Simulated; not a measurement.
Consider the ligand exchange at the Si–O bond: `C[SiH](O)O[SiH3]` + HI → `C[SiH](O)I` + `O[SiH3]`.

Computed with an electronic-structure code on PBE0-D4/def2-TZVP structures; ΔE is electronic, products minus reactants. CCSD(T)/CBS adds triple-zeta CCSD(T) − MP2 to the extrapolated MP2 energy (def2 sets, frozen cores). Functionals use def2-TZVPP. B3LYP here is the variant with VWN-RPA as its local correlation; programs differ in this. def2 core potentials past Kr. For I outer-core shells are correlated without core-valence functions, which leaves a few kJ/mol of doubt a bond. One conformer a species, not always the lowest.

`C[SiH](O)O[SiH3]`:

Z-matrix (Å, degrees):
```
C
Si 1 1.849
H 1 1.093 2 110.7
H 1 1.092 2 110.6 3 -119.7
H 1 1.092 2 110.8 3 120.1
O 2 1.644 1 106.3 3 58.6
O 2 1.637 1 111.1 3 -62.4
H 2 1.485 1 113.0 3 179.6
H 6 0.958 2 117.9 1 172.0
Si 7 1.634 2 144.7 1 61.2
H 10 1.486 7 110.2 2 81.9
H 10 1.488 7 110.7 2 -38.6
H 10 1.484 7 108.4 2 -158.5
```

HI:

Z-matrix (Å, degrees):
```
I
H 1 1.610
```

`C[SiH](O)I`:

Z-matrix (Å, degrees):
```
C
Si 1 1.854
H 1 1.092 2 110.3
H 1 1.094 2 109.8 3 119.7
H 1 1.092 2 111.2 3 -120.0
O 2 1.638 1 113.4 3 -177.4
I 2 2.460 1 107.8 3 61.1
H 2 1.478 1 112.6 3 -57.5
H 6 0.959 2 118.4 1 -72.2
```

`O[SiH3]`:

Z-matrix (Å, degrees):
```
Si
O 1 1.648
H 1 1.489 2 111.7
H 1 1.489 2 111.7 3 120.9
H 1 1.481 2 105.9 3 -119.6
H 2 0.957 1 117.9 3 -60.5
```

| level | ΔE (kcal/mol) |
| --- | --- |
| PBE-D4 | 5.7 |
| B3LYP | 9.6 |
| HF/def2-QZVPP | 12.7 |
| SCS-MP2/def2-QZVPP | 8.7 |

(1) What does CCSD(T)/CBS give? (An estimate is asked.)

Largest T1 diagnostic among the species: 0.011.

Answers

(1) The calculation gave: +8.3 kcal/mol. The listed levels differ from it by -2.6, 1.3, 4.4, 0.4 kcal/mol.

In def2-TZVPP, CCSD(T) changes the Hartree–Fock value by −1.9 kcal/mol (the triples alone add −0.7 kcal/mol) and MP2 changes it by −4.3 kcal/mol. From PBE to PBE0 (25 % exact exchange), in def2-TZVPP and without D4, ΔE moves by +0.9 kcal/mol.

CCSD(T)/CBS has its own doubt, a few kJ/mol and more with outer-core shells, so smaller differences from it don't rank the levels.

Wall-clock times of runs on species here (2 to 13 atoms): PBE-D4/def2-TZVPP single point (4 runs), 0.4 to 2.2 s each on 2 to 4 threads, plus one NVIDIA H100 GPU for one of the runs; CCSD(T)/def2-QZVPP single point, 2.6 s on 2 threads; CCSD(T)/def2-TZVPP single point (4 runs), 0.8 s to 2.5 min each on 2 to 4 threads, plus one NVIDIA H100 GPU for one of the runs; PBE0-D4/def2-TZVP relaxation (4 runs), 2 to 52 s each on 2 to 4 threads, plus one NVIDIA H100 GPU for one of the runs. They ran on AMD EPYC 7R13 or Arm Neoverse V1 (where recorded). Some hosts and some GPUs were shared, and the program was a development build.
